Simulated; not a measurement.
Program: an electronic-structure code.

The input (input.yaml):

```yaml
crystal:
  periodic: [false, false, false]
  atoms:
    - { symbol: Ga, position_ang: [0.159112, -0.22297, 0.513316] }
    - { symbol: H, position_ang: [-0.305156, -0.712702, 1.920747] }
    - { symbol: C, position_ang: [2.002657, 0.118279, -0.057694] }
    - { symbol: H, position_ang: [2.590991, -0.814069, -0.038969] }
    - { symbol: H, position_ang: [2.045497, 0.532363, -1.076898] }
    - { symbol: H, position_ang: [2.499701, 0.824443, 0.627104] }
    - { symbol: "N", position_ang: [-1.169815, 0.03777, -0.696154] }
    - { symbol: H, position_ang: [-2.15416, -0.116213, -0.50381] }
    - { symbol: H, position_ang: [-1.031227, 0.353002, -1.650443] }
basis:
  gaussian: { orbitals: def2-SVP }
hamiltonian:
  xc: r2scan
  dispersion: d4
neb:
  order_check: false
  images: 8
  f_tol: 0.05
  max_iterations: 8
  climbing: false
  final_atoms:
    - { symbol: Ga, position_ang: [-1.38465776, -0.89519353, 0.83819994] }
    - { symbol: H, position_ang: [1.81354425, -0.00127505, 1.43833901] }
    - { symbol: C, position_ang: [2.0295847, 0.1603981, 0.37340835] }
    - { symbol: H, position_ang: [1.88027896, -0.77888229, -0.17760826] }
    - { symbol: H, position_ang: [1.35795491, 0.93440119, -0.02140197] }
    - { symbol: H, position_ang: [3.07277653, 0.48386597, 0.25896597] }
    - { symbol: "N", position_ang: [-1.37416259, -0.12043248, -0.85874208] }
    - { symbol: H, position_ang: [-2.20326993, 0.18588762, -1.36829311] }
  initial_path: idpp
```

Command:

```bash
$ dft run input.yaml --threads 2 --pin off --max-ram 3072MiB --backend cpu --events-out ev --progress --plain --runs-dir out
```

What does the program answer?

The input was rejected before any iteration.

```
Error: invalid value for `neb.final_atoms`: lists 8 atoms but crystal.atoms has 9 — the final endpoint must contain the same atoms in the same order
```

The r2SCAN-D4/def2-SVP path search behind this (9 atoms in its input) lasted 0.02 s of wall time on 2 threads of Arm Neoverse V2. The host was shared, and the program was a development build.
